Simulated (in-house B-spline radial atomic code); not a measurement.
Whole-atom quantities along the 67-electron series, configuration 1s2 2s2 2p6 3s2 3p6 3d10 4s2 4p6 4d10 4f14 5s2 5p1/2(2) 5p3/2(3). Breit and QED terms are first order and not part of the total energy; the density at the nucleus is averaged over the nuclear charge. Computed with a B-spline radial code for spherical atoms: Dirac-Hartree-Fock, jj configuration that fills j = l - 1/2 first, finite nuclei.

```json
{"ion": "At18+", "Z": "85", "E/Z² (Eh)": "-3.1555", "Σ<r²> (bohr²)": "11.376", "n(0)/Z³ (bohr⁻³)": "5.1038", "Lamb diamagnetic shielding (ppm)": "11908", "repulsion over attraction": "0.12856", "Breit energy (eV)": "747.02", "self-energy (eV)": "660.66", "vacuum polarisation (eV)": "-139.96"}
{"ion": "Rn19+", "Z": "86", "E/Z² (Eh)": "-3.1741", "Σ<r²> (bohr²)": "10.846", "n(0)/Z³ (bohr⁻³)": "5.2752", "Lamb diamagnetic shielding (ppm)": "12131.2", "repulsion over attraction": "0.12716", "Breit energy (eV)": "778.74", "self-energy (eV)": "693.25", "vacuum polarisation (eV)": "-149"}
{"ion": "Fr20+", "Z": "87", "E/Z² (Eh)": "?", "Σ<r²> (bohr²)": "?", "n(0)/Z³ (bohr⁻³)": "?", "Lamb diamagnetic shielding (ppm)": "?", "repulsion over attraction": "?", "Breit energy (eV)": "?", "self-energy (eV)": "?", "vacuum polarisation (eV)": "?"}
{"ion": "Ra21+", "Z": "88", "E/Z² (Eh)": "?", "Σ<r²> (bohr²)": "?", "n(0)/Z³ (bohr⁻³)": "?", "Lamb diamagnetic shielding (ppm)": "?", "repulsion over attraction": "?", "Breit energy (eV)": "?", "self-energy (eV)": "?", "vacuum polarisation (eV)": "?"}
{"ion": "Ac22+", "Z": "89", "E/Z² (Eh)": "-3.2298", "Σ<r²> (bohr²)": "9.4689", "n(0)/Z³ (bohr⁻³)": "6.0871", "Lamb diamagnetic shielding (ppm)": "12821.8", "repulsion over attraction": "0.12294", "Breit energy (eV)": "880.38", "self-energy (eV)": "800.04", "vacuum polarisation (eV)": "-180.2"}
{"ion": "Th23+", "Z": "90", "E/Z² (Eh)": "-3.2484", "Σ<r²> (bohr²)": "9.0695", "n(0)/Z³ (bohr⁻³)": "6.3198", "Lamb diamagnetic shielding (ppm)": "13058.4", "repulsion over attraction": "0.12155", "Breit energy (eV)": "916.41", "self-energy (eV)": "838.85", "vacuum polarisation (eV)": "-191.78"}
```

Question: Fill in the row of Fr20+.

Answer: E/Z² (Eh): -3.1927; Σ<r²> (bohr²): 10.354; n(0)/Z³ (bohr⁻³): 5.5242; Lamb diamagnetic shielding (ppm): 12358; repulsion over attraction: 0.12575; Breit energy (eV): 811.54; self-energy (eV): 727.3; vacuum polarisation (eV): -158.74.

Question: Fill in the row of Ra21+.

Answer: E/Z² (Eh): -3.2112; Σ<r²> (bohr²): 9.8961; n(0)/Z³ (bohr⁻³): 5.7768; Lamb diamagnetic shielding (ppm): 12588; repulsion over attraction: 0.12434; Breit energy (eV): 845.4; self-energy (eV): 762.87; vacuum polarisation (eV): -169.09.

Question: With what power of Z does the column «Breit energy (eV)» change over this range?

Answer: A fit of the logarithm of its size against log Z from Z = 85 to 90 has slope 3.58.

Run times: 6 timed runs behind this took 0.68 to 1.2 s of wall time each (median 0.95 s), on one thread (processor not recorded).
